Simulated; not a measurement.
Trial structure: Si(Me)4 (intended: SMILES C[Si](C)(C)C), positions of Si2 and C3 exchanged.

```xyz
17

C     -0.3936    -1.2147    -1.4191
Si    -0.0015     1.7854    -0.6678
C      0.0002    -0.0025     0.0021
C     -1.3247    -0.1623     1.3649
C      1.7204    -0.4096     0.7224
H     -1.3678    -1.0124    -1.8544
H     -0.3982    -2.2439    -1.0724
H      0.3413    -1.1429    -2.2155
H      0.2292     2.5015     0.1157
H     -0.9707     2.0522    -1.0788
H      0.7342     1.9151    -1.4559
H     -2.3131     0.0779     0.9847
H     -1.3664    -1.1710     1.7659
H     -1.1226     0.5092     2.1943
H      1.7582    -1.4221     1.1132
H      2.4953    -0.3231    -0.0337
H      1.9798     0.2633     1.5343
```
Charge 0, spin multiplicity 1.

### Question
What does the optimisation end at, by B3LYP (VWN5)/def2-TZVP, restricted?

### Answer
After 8 energy evaluations the energy has fallen by 261.7 kcal/mol and it rearranges, SMILES CC(C)(C)[SiH3]. Against the start: Newly counted as bonds: C1–C3 (1.91 → 1.54 Å), C3–C4 (1.91 → 1.54 Å), C3–C5 (1.91 → 1.54 Å). The end point (C3v): minimum.

Final geometry:
```xyz
17

C     -0.3215    -1.0731    -1.1098
Si     0.0006     1.6851    -0.6317
C      0.0000    -0.0979     0.0367
C     -1.0657    -0.2294     1.1393
C      1.3867    -0.4258     0.6184
H     -1.3046    -0.8783    -1.5460
H     -0.3250    -2.1047    -0.7401
H      0.4180    -1.0154    -1.9125
H      0.3067     2.6491     0.4566
H     -1.3279     2.0278    -1.2020
H      1.0232     1.8412    -1.6981
H     -2.0686    -0.0107     0.7639
H     -1.0786    -1.2515     1.5342
H     -0.8684     0.4432     1.9780
H      1.4018    -1.4500     1.0078
H      2.1728    -0.3512    -0.1373
H      1.6505     0.2418     1.4426
```

Another start of this set ends 34.4 kcal/mol lower at this level (the intended structure, SMILES C[Si](C)(C)C; Td). Bonds are judged by distance (1.2 times the sum of covalent radii, 1.32 for bridging hydrogen, 1.5 where pieces are held stiffly; atoms across a flat four-ring of two O, N, S or halogen bridges, and doubly bridged s-block atoms, are not joined).
